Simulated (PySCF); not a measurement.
# The 29-electron isoelectronic series, non-relativistic

Calculated with PySCF 2.14 from differences of total energies of unrestricted determinants, without spin-orbit coupling. Each ion has its own even-tempered basis scaled to its charge (17s11p8d4f4g for the first); frozen: [Ne]. Ionisation energies in eV, correlation energies of the ion in mhartree.

```json
{"ion": "Pt⁴⁹⁺", "configuration": "[Ar] 3d10 4s1 (2S)", "UHF": "2630.2", "LDA": "2636.7", "PBE": "2638.0", "PBE0": "2636.2", "r2SCAN": "2631.8", "MP2 (outer shells)": "2631.4", "E_corr MP2": "-844.3", "NIST (with spin-orbit, Breit and QED)": "2827.8 ± 1.4 (s)"}
{"ion": "Pb⁵³⁺", "configuration": "[Ar] 3d10 4s1 (2S)", "UHF": "3026.5", "LDA": "3033.3", "PBE": "3034.7", "PBE0": "3032.8", "r2SCAN": "3028.1", "MP2 (outer shells)": "3027.8", "E_corr MP2": "-845.2", "NIST (with spin-orbit, Breit and QED)": "3282.1 ± 2 (s)"}
{"ion": "Bi⁵⁴⁺", "configuration": "[Ar] 3d10 4s1 (2S)", "UHF": "3129.4", "LDA": "3136.3", "PBE": "3137.8", "PBE0": "3135.8", "r2SCAN": "3131.0", "MP2 (outer shells)": "3130.7", "E_corr MP2": "n/a", "NIST (with spin-orbit, Breit and QED)": "3401.8 ± 2.4 (s)"}
{"ion": "Po⁵⁵⁺", "configuration": "[Ar] 3d10 4s1 (2S)", "UHF": "3234.5", "LDA": "3241.4", "PBE": "3243.0", "PBE0": "3241.0", "r2SCAN": "3236.1", "MP2 (outer shells)": "3235.8", "E_corr MP2": "-846.0", "NIST (with spin-orbit, Breit and QED)": "3524.2 ± 2.5 (s)"}
{"ion": "Rn⁵⁷⁺", "configuration": "[Ar] 3d10 4s1 (2S)", "UHF": "3449.8", "LDA": "3456.9", "PBE": "3458.5", "PBE0": "3456.5", "r2SCAN": "3451.4", "MP2 (outer shells)": "3451.1", "E_corr MP2": "-846.8", "NIST (with spin-orbit, Breit and QED)": "3777 ± 3 (s)"}
{"ion": "Ra⁵⁹⁺", "configuration": "[Ar] 3d10 4s1 (2S)", "UHF": "3671.9", "LDA": "3679.1", "PBE": "3680.8", "PBE0": "3678.7", "r2SCAN": "3673.4", "MP2 (outer shells)": "3673.1", "E_corr MP2": "-847.6", "NIST (with spin-orbit, Breit and QED)": "4040 ± 4 (s)"}
{"ion": "Th⁶¹⁺", "configuration": "[Ar] 3d10 4s1 (2S)", "UHF": "3900.7", "LDA": "3908.0", "PBE": "3909.8", "PBE0": "3907.7", "r2SCAN": "3902.2", "MP2 (outer shells)": "3901.9", "E_corr MP2": "-847.5", "NIST (with spin-orbit, Breit and QED)": "4313 ± 4 (s)"}
{"ion": "U⁶³⁺", "configuration": "[Ar] 3d10 4s1 (2S)", "UHF": "4135.4", "LDA": "4143.0", "PBE": "4144.8", "PBE0": "4142.6", "r2SCAN": "4137.0", "MP2 (outer shells)": "4136.7", "E_corr MP2": "-848.1", "NIST (with spin-orbit, Breit and QED)": "4598 ± 5 (s)"}
{"ion": "Pu⁶⁵⁺", "configuration": "[Ar] 3d10 4s1 (2S)", "UHF": "4380.3", "LDA": "4388.0", "PBE": "4389.9", "PBE0": "4387.6", "r2SCAN": "4381.9", "MP2 (outer shells)": "4381.5", "E_corr MP2": "-848.9", "NIST (with spin-orbit, Breit and QED)": "4890 ± 30 (t)"}
```

Q: Interpolate the row of Hg⁵¹⁺.

A: configuration [Ar] 3d10 4s1 (2S); UHF 2824.7; LDA 2831.3; PBE 2832.7; PBE0 2830.9; r2SCAN 2826.3; MP2 (outer shells) 2826.0; E_corr MP2 -845.0; NIST (with spin-orbit, Breit and QED) 3049.9 ± 1.5 (s).

Each ion has its own basis, so a series isn't perfectly smooth.

NIST values marked (s) are semi-empirical, (t) theoretical. Open shells are high-spin determinants of the terms that Hund's rules give.

All relativistic terms are absent from the calculated values; where these lie close to NIST, scalar and spin-orbit shifts of opposite sign can cancel.
